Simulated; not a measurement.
The numbers below are computed, except where a source is named.
Es79+, 20 electrons, occupied as [Ar] 3d2.

Level of theory: non-relativistic Kohn-Sham, LB94 model potential, spin-polarised, spherical densities, point nucleus; open shells are filled with parallel spins first (spin-orbit coupling, left out, can overturn this in heavy ions); relativity is left out, which matters for an element this heavy (a radial shooting solver on a logarithmic mesh with Libxc functionals).

Energy parts (Ry):
part                   energy
kinetic            46048.6132
electron-nucleus  -95988.7841
Hartree             4384.5802
(The LB94 potential has no energy functional, so no total or exchange-correlation energy is given.)

Orbitals (lengths in bohr, moments of r in powers of bohr; r(max) is where P^2 peaks; r(90%) holds 90 % of the orbital's charge):
orbital  occ.  eigenvalue (Ry)   r(max)      <r>  r(90%)       <r^4>
1s up       1        -9112.702  0.01014  0.01525  0.0271   2.428e-07
1s down     1        -9112.749  0.01014  0.01526  0.0271   2.428e-07
2s up       1        -2000.168  0.05452  0.06315  0.0964  0.00003596
2s down     1        -2000.010  0.05451  0.06312  0.0963  0.00003589
2p up       3        -1959.639  0.04215  0.05319  0.0855  0.00002210
2p down     3        -1959.648  0.04214  0.05317  0.0854  0.00002206
3s up       1        -815.1212   0.1422   0.1491   0.215   0.0009195
3s down     1        -813.7717   0.1422   0.1492   0.215   0.0009224
3p up       3        -798.1400   0.1324   0.1402   0.207   0.0007682
3p down     3        -796.6744   0.1324   0.1403   0.207   0.0007708
3d up       2        -770.8456   0.1014   0.1198   0.182   0.0004474
3d down     0        -769.4443   0.1013   0.1198   0.182   0.0004481
4s up       0        -441.2211   0.2774   0.2733   0.383    0.009609
4s down     0        -440.7470   0.2776   0.2735   0.384    0.009640
4p up       0        -433.7192   0.2697   0.2659   0.377    0.008880
4p down     0        -433.2382   0.2699   0.2661   0.377    0.008909

The highest occupied level is 3d up at -10487.9 eV. The spin density at the nucleus is 2.52 e/bohr^3 (1s 2.89, 2s -29.64, 3s 29.27). The density falls to 0.001 e/bohr^3 at r = 0.46 bohr. The electron density at the nucleus is 6.999e+05 e/bohr^3.

Timing: the calculation behind this took 0.14 s on one thread (processor not recorded).
